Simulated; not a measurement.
Task: Name a neutral molecule of B, C, F, Si and H with size of the dipole moment (B3LYP/def2-TZVPP) between 1.65 and 1.95 D and HOMO–LUMO gap (B3LYP/def2-TZVPP) between 8.60 and 8.90 eV (PBE0-D4/def2-TZVP geometry).

Result: `C[SiH2]CB(F)F` (1.69 D, 8.79 eV). Other molecules can fit too; these were computed, each in one conformer that needn't be the lowest.

B3LYP here is the variant with VWN-RPA as its local correlation; programs differ in this.

Wall time of a run on this molecule: PBE0-D4/def2-TZVP relaxation, 25 s. It ran on one NVIDIA H100 GPU, with 2 threads of AMD EPYC 7R13. Shared host and GPU; development build.
